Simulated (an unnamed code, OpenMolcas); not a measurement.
C2H5FNSi (SMILES C=C[Si](N)F): methods side by side

C2H5FNSi: 10 atoms, total charge 0, spin state doublet. As SMILES, `C=C[Si](N)F`. The coordinates come from a PBE0-D4/def2-TZVP relaxation. This is one conformer, not always the lowest.

Quantity: the vertical ionisation energy (to the singlet cation), in eV. The values are calculated.

```
                                level                    kind     program  value (eV)  CPU time (all runs)
   UBLYP/6-31G* (spherical functions)                     GGA     unnamed        7.30                 15 s
U-r2SCAN/6-31G* (spherical functions)                meta-GGA  OpenMolcas        7.74                    -
  UM06-L/6-31G* (spherical functions)                meta-GGA  OpenMolcas        7.55                    -
 UM06-2X/6-31G* (spherical functions)         hybrid meta-GGA  OpenMolcas        7.84                    -
  UB3LYP/6-31G* (Cartesian functions)           global hybrid     unnamed        7.67                 21 s
  UHSE06/6-31G* (spherical functions)  range-separated hybrid     unnamed        7.74                 20 s
RPA@PBE0/6-31G* (spherical functions)                     RPA     unnamed        7.52                 29 s
    UMP2/6-31G* (spherical functions)     perturbation theory     unnamed        7.27                  7 s
```

The values span 7.27 to 7.84 eV. Spin contamination of the reference (⟨S²⟩ at least 0.1 too high) touches UMP2/6-31G* (up to 0.12 too high). Times are those of the runs behind each value, whatever else they computed, on shared processors of several kinds: orders of magnitude only.

Wall times with 10 atoms in the input: unnamed code (10 runs), 2.6 to 17 s each. They ran on one thread of various AMD EPYC, Arm Neoverse and Intel Xeon processors. The times give a sense of scale. The hosts were shared, so the times are rough. The unnamed code was a development build.
